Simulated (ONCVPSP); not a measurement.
## Building the ONCV potential for lawrencium (Lr) (PBE, scalar-relativistic).

ONCVPSP 4.0.1 was run on this input:

```
# ATOM AND REFERENCE CONFIGURATION
# atsym  z   nc   nv     iexc    psfile
  Lr 103.00   13    5        4      upf
#
#   n    l    f
    1    0    2.00
    2    0    2.00
    2    1    6.00
    3    0    2.00
    3    1    6.00
    3    2   10.00
    4    0    2.00
    4    1    6.00
    4    2   10.00
    4    3   14.00
    5    0    2.00
    5    1    6.00
    5    2   10.00
    5    3   14.00
    6    0    2.00
    6    1    6.00
    7    0    2.00
    7    1    1.00
#
# PSEUDOPOTENTIAL AND OPTIMIZATION
# lmax
    3
#
#   l,   rc,      ep,       ncon, nbas, qcut
    0    1.90    0.00    3    7    8.10
    1    2.25    0.00    4    7    6.20
    2    1.90    0.06    4    9    4.80
    3    1.40    0.00    3    7   11.10
#
# LOCAL POTENTIAL
# lloc, lpopt,  rc(5),   dvloc0
    4    5    1.30    0.00
#
# VANDERBILT-KLEINMAN-BYLANDER PROJECTORs
# l, nproj, debl
    0    2    1.30
    1    3    3.50
    2    1    1.10
    3    2    2.90
#
# MODEL CORE CHARGE
# icmod, fcfact, rcfact
    3    6.00    1.40
#
# LOG DERIVATIVE ANALYSIS
# epsh1, epsh2, depsh
   -4.00    5.00    0.02
#
# OUTPUT GRID
# rlmax, drl
    6.00    0.01
#
# TEST CONFIGURATIONS
# ncnf
    4
# nvcnf
#   n    l    f
    5
    5    3   14.00
    6    0    2.00
    6    1    6.00
    7    0    2.00
    7    1    0.00
#
    5
    5    3   14.00
    6    0    2.00
    6    1    6.00
    7    0    1.00
    7    1    0.00
#
    5
    5    3   14.00
    6    0    2.00
    6    1    6.00
    7    0    0.00
    7    1    0.00
#
    5
    5    3   13.00
    6    0    2.00
    6    1    6.00
    7    0    0.00
    7    1    0.00
#
```

Command:

```bash
oncvpsp.x < Lr.dat > Lr.out
```

Output (shortened: citation, most of the input echo, consistency checks and plot data are left out):

```
ONCVPSP  (Optimized Norm-Conservinng Vanderbilt PSeudopotential)
scalar-relativistic version 4.0.1

#   n    l    f        energy (Ha)
    1    0    2.00    -5.6723875E+03
    2    0    2.00    -1.1099231E+03
    2    1    6.00    -8.7571015E+02
    3    0    2.00    -2.8994728E+02
    3    1    6.00    -2.2664763E+02
    3    2   10.00    -1.8188129E+02
    4    0    2.00    -7.8590123E+01
    4    1    6.00    -5.8061415E+01
    4    2   10.00    -4.0997202E+01
    4    3   14.00    -2.4077806E+01
    5    0    2.00    -1.8458551E+01
    5    1    6.00    -1.1829084E+01
    5    2   10.00    -5.9020138E+00
    5    3   14.00    -5.2644101E-01
    6    0    2.00    -2.7081668E+00
    6    1    6.00    -1.1888417E+00
    7    0    2.00    -2.4160307E-01
    7    1    1.00    -6.9710173E-02

Reference configufation results
  iterations    35
  all-electron total energy (Ha)   -3.75492102D+04

Begin loop to  construct optimized pseudo wave functions
and semi-local pseudopoentials for all angular momenta

Calculating optimized projector #   1

 for l=   0

    Fraction of norm inside rc  0.959502
    Optimizing pswf for qcut=   8.10 a_B^-1,  ecut=  32.78 Ha
    Residual kinetic energy error=  5.11D-08 Ha

    Energy error per electron        Cutoff
         Ha          eV             Ha
         0.01000     0.27211       16.39
         0.00100     0.02721       20.89
         0.00010     0.00272       24.59
         0.00001     0.00027       27.43

Calculating optimized projector #   2

 for l=   0

    Fraction of norm inside rc  0.072221
    Optimizing pswf for qcut=   8.10 a_B^-1,  ecut=  32.78 Ha
    Residual kinetic energy error=  1.41D-08 Ha

    Energy error per electron        Cutoff
         Ha          eV             Ha
         0.01000     0.27211       13.03
         0.00100     0.02721       18.34
         0.00010     0.00272       22.62
         0.00001     0.00027       25.99

   Wellstate for l =  1  n =  9
     eigenvalue =   3.4303
     asymptotic potential =   3.9303
     half-point radius =  3.8900

Calculating optimized projector #   1

 for l=   1

    Fraction of norm inside rc  0.916111
    Optimizing pswf for qcut=   6.20 a_B^-1,  ecut=  19.20 Ha
    Residual kinetic energy error=  4.57D-07 Ha

    Energy error per electron        Cutoff
         Ha          eV             Ha
         0.01000     0.27211        5.53
         0.00100     0.02721        7.63
         0.00010     0.00272       13.67
         0.00001     0.00027       16.21

Calculating optimized projector #   2

 for l=   1

    Fraction of norm inside rc  0.030102
    Optimizing pswf for qcut=   6.20 a_B^-1,  ecut=  19.20 Ha
    Residual kinetic energy error=  4.06D-07 Ha

    Energy error per electron        Cutoff
         Ha          eV             Ha
         0.01000     0.27211        3.75
         0.00100     0.02721        5.68
         0.00010     0.00272       11.73
         0.00001     0.00027       15.54

Calculating optimized projector #   3

 for l=   1

    Fraction of norm inside rc  0.146761
    Optimizing pswf for qcut=   6.20 a_B^-1,  ecut=  19.20 Ha
    Residual kinetic energy error=  1.93D-04 Ha

    Energy error per electron        Cutoff
         Ha          eV             Ha
         0.01000     0.27211       10.18
         0.00100     0.02721       16.17
         0.00010     0.00272       20.73
         0.00001     0.00027       42.22

WARNING wellstate: moderately localized bound state found for n= 6 l=  2
WARNING scattering state with energy  0.05000000
WARNING will be used for the first projector

   Wellstate for l =  2  n =  7
     eigenvalue =   0.0500
     asymptotic potential =   0.5500
     half-point radius = 22.0309

Calculating optimized projector #   1

 for l=   2

    Fraction of norm inside rc  0.034093
    Optimizing pswf for qcut=   4.80 a_B^-1,  ecut=  11.51 Ha
    Residual kinetic energy error=  1.27D-05 Ha

    Energy error per electron        Cutoff
         Ha          eV             Ha
         0.01000     0.27211        3.42
         0.00100     0.02721        5.70
         0.00010     0.00272        7.55
         0.00001     0.00027       13.97

   Wellstate for l =  3  n =  7
     eigenvalue =   2.3736
     asymptotic potential =   2.8736
     half-point radius =  3.4933

Calculating optimized projector #   1

 for l=   3

    Fraction of norm inside rc  0.847113
    Optimizing pswf for qcut=  11.11 a_B^-1,  ecut=  61.67 Ha
    Residual kinetic energy error=  3.81D-05 Ha

    Energy error per electron        Cutoff
         Ha          eV             Ha
         0.01000     0.27211       47.07
         0.00100     0.02721       53.63
         0.00010     0.00272       58.95
         0.00001     0.00027      123.34

Calculating optimized projector #   2

 for l=   3

    Fraction of norm inside rc  0.060767
    Optimizing pswf for qcut=  11.11 a_B^-1,  ecut=  61.67 Ha
    Residual kinetic energy error=  4.50D-05 Ha

    Energy error per electron        Cutoff
         Ha          eV             Ha
         0.01000     0.27211       44.41
         0.00100     0.02721       52.83
         0.00010     0.00272       59.30
         0.00001     0.00027       99.42

Construct Vanderbilt / Kleinmman-Bylander projectors

B matrix Hermiticity error, ll=   0
   1   2    3.6226E-04

  Orthonormal projector coefficients  1.2771E+01  1.3074E+00

B matrix Hermiticity error, ll=   1
   1   2    7.5781E-05
   1   3    5.6636E-04
   2   3   -1.2356E-04

  Orthonormal projector coefficients  1.1639E+01  2.6159E+00  3.2201E-01

B matrix Hermiticity error, ll=   3
   1   2   -6.2896E-04

  Orthonormal projector coefficients -8.3890E+00 -2.7427E+00

Model core correction analysis
  based on d2Exc/dn_idn_j

d2excae - all-electron derivatives

   -1.632955D-02   -1.444935D-02   -1.007814D-02   -1.597226D-03
   -4.571293D-04
   -1.444924D-02   -2.184585D-02   -1.709671D-02   -1.441221D-03
   -6.280828D-04
   -1.007800D-02   -1.709663D-02   -2.054197D-02   -4.152633D-03
   -7.527258D-04
   -1.597030D-03   -1.440960D-03   -4.151826D-03   -2.544305D-02
   -1.543681D-02
   -4.570519D-04   -6.280706D-04   -7.524279D-04   -1.542792D-02
   -2.492525D-02

d2excps - pseudofunction derivatives with no core correction

   -2.654199D-02   -2.119423D-02   -1.404550D-02   -2.157163D-03
   -6.746219D-04
   -2.119421D-02   -2.280374D-02   -1.786937D-02   -1.508580D-03
   -6.516661D-04
   -1.404543D-02   -1.786933D-02   -1.969587D-02   -4.300671D-03
   -7.261178D-04
   -2.156980D-03   -1.508315D-03   -4.299859D-03   -2.548384D-02
   -1.544498D-02
   -6.745492D-04   -6.516556D-04   -7.258187D-04   -1.543609D-02
   -2.492460D-02

rms 2nd derivative error    3.035582E-03

rmatch, rhocmatch    0.7948   37.0388

Teter function model core charge with specified parameters

d2excps - pseudofunction derivatives with core correction

   -1.708597D-02   -1.546764D-02   -1.129694D-02   -1.651094D-03
   -5.102546D-04
   -1.546759D-02   -1.850834D-02   -1.562770D-02   -1.203494D-03
   -5.246474D-04
   -1.129684D-02   -1.562763D-02   -1.843546D-02   -4.157858D-03
   -6.590204D-04
   -1.650896D-03   -1.203224D-03   -4.157046D-03   -2.544912D-02
   -1.543561D-02
   -5.101773D-04   -5.246312D-04   -6.587191D-04   -1.542672D-02
   -2.492061D-02

rms 2nd derivative error    1.013371E-03

Pseudoatom total energy -226.555127

Diagnostic tests using Vanderbilt-Kleinman-Bylander pseudopotentials
  1 or more projectors used as specified by nproj input data

   l    rcore       rmatch      e in        delta e   norm test  slope test

   0   1.9036420   1.9614407  -2.7081668  -0.0000009   1.0002157   1.0002033
   0   1.9036420   1.9614407  -0.2416031   0.0000030   1.0000484   1.0000422

   1   2.2507576   2.3190955  -1.1888417   0.0000001   1.0001424   1.0001445
   1   2.2507576   2.3190955  -0.0697102   0.0000012   1.0000302   1.0000262
   1   2.2507576   2.3190955   3.4302898   0.0000186   1.0003838   1.0003838

   2   1.9036420   1.9614407   0.0500000   0.0000053   1.0000019   1.0000019

   3   1.4030988   1.4456999  -0.5264410  -0.0000986   1.0002781   1.0002251
   3   1.4030988   1.4456999   2.3735590   0.0000146   1.0005777   1.0005777

 Testing for bound ghosts
   n   l    E NL Schr. Eq   E Basis Diag.   E Cutoff

   1   0       -2.708168       -2.708165     52.67
   2   0       -0.241600       -0.211651     52.67

   2   1       -1.188842       -1.188840     60.07
   3   1       -0.069709       -0.012080     60.07

   3   2       -0.108646       -0.089572     94.79

   4   3       -0.526540       -0.525880    150.80

 Testing for highly-localized positive-energy ghosts
       l    <radius>/rc     E Basis Diag.   E Cutoff

       0        0.178845        0.406346     52.67  WARNING - GHOST(+)

       1        0.486247        8.677630     60.07  WARNING - GHOST(+)

Test configuration 0

   n   l     f        eae           eps        diff
   1   0  2.0000-5672.38750941
   2   0  2.0000-1109.92313423
   2   1  6.0000 -875.71015353
   3   0  2.0000 -289.94727686
   3   1  6.0000 -226.64762712
   3   2 10.0000 -181.88128770
   4   0  2.0000  -78.59012252
   4   1  6.0000  -58.06141515
   4   2 10.0000  -40.99720241
   4   3 14.0000  -24.07780618
   5   0  2.0000  -18.45855147
   5   1  6.0000  -11.82908382
   5   2 10.0000   -5.90201384
   5   3 14.0000   -0.52644101   -0.52653958   -9.86D-05
   6   0  2.0000   -2.70816680   -2.70816770   -9.02D-07
   6   1  6.0000   -1.18884168   -1.18884153    1.47D-07
   7   0  2.0000   -0.24160307   -0.24160003    3.04D-06
   7   1  1.0000   -0.06971017   -0.06970897    1.20D-06

    Total energies and differences
      AE_ref= -3.75492102D+04  AE_tst= -3.75492102D+04  dif=  0.00D+00
      PS_ref= -2.26555127D+02  PS_tst= -2.26555127D+02  dif= -1.71D-12
      PSP excitation error=  1.71D-12

Test configuration 1

   n   l     f        eae           eps        diff
   1   0  2.0000-5672.58641184
   2   0  2.0000-1110.12178138
   2   1  6.0000 -875.90882042
   3   0  2.0000 -290.14566293
   3   1  6.0000 -226.84601072
   3   2 10.0000 -182.07967382
   4   0  2.0000  -78.78845316
   4   1  6.0000  -58.25974410
   4   2 10.0000  -41.19552645
   4   3 14.0000  -24.27611388
   5   0  2.0000  -18.65679554
   5   1  6.0000  -12.02734663
   5   2 10.0000   -6.10029935
   5   3 14.0000   -0.72457703   -0.72480471   -2.28D-04
   6   0  2.0000   -2.90618381   -2.90626221   -7.84D-05
   6   1  6.0000   -1.38665438   -1.38673303   -7.86D-05
   7   0  2.0000   -0.42159427   -0.42158741    6.85D-06

    Total energies and differences
      AE_ref= -3.75492102D+04  AE_tst= -3.75490682D+04  dif=  1.42D-01
      PS_ref= -2.26555127D+02  PS_tst= -2.26413114D+02  dif=  1.42D-01
      PSP excitation error= -9.17D-05

Test configuration 2

   n   l     f        eae           eps        diff
   1   0  2.0000-5672.90160375
   2   0  2.0000-1110.43569129
   2   1  6.0000 -876.22270992
   3   0  2.0000 -290.45856294
   3   1  6.0000 -227.15889048
   3   2 10.0000 -182.39257291
   4   0  2.0000  -79.10138685
   4   1  6.0000  -58.57267608
   4   2 10.0000  -41.50843688
   4   3 14.0000  -24.58893399
   5   0  2.0000  -18.96960566
   5   1  6.0000  -12.34027405
   5   2 10.0000   -6.41337416
   5   3 14.0000   -1.03717700   -1.03749019   -3.13D-04
   6   0  2.0000   -3.21968246   -3.21968290   -4.35D-07
   6   1  6.0000   -1.69676038   -1.69666699    9.34D-05
   7   0  1.0000   -0.67168707   -0.67166001    2.71D-05

    Total energies and differences
      AE_ref= -3.75492102D+04  AE_tst= -3.75485237D+04  dif=  6.86D-01
      PS_ref= -2.26555127D+02  PS_tst= -2.25868258D+02  dif=  6.87D-01
      PSP excitation error= -4.14D-04

Test configuration 3

psatom: WARNING lschvkbb convergence error n,l,iter=   3   1   4
ea(ii),et,emin,emax -7.512214E-02 -8.263436E-02 -8.263436E-02 -8.263436E-02
run_config: WARNING for fully non-local PS atom, stg. 1
 WARNING no output for configuration 4

Test configuration 4

psatom: WARNING lschvkbb convergence error n,l,iter=   3   1   3
ea(ii),et,emin,emax -6.970897E-02 -7.667987E-02 -7.667987E-02 -7.667987E-02
run_config: WARNING for fully non-local PS atom, stg. 1
 WARNING no output for configuration 5
```

The run took about 4.6 s on one core of a shared server CPU.
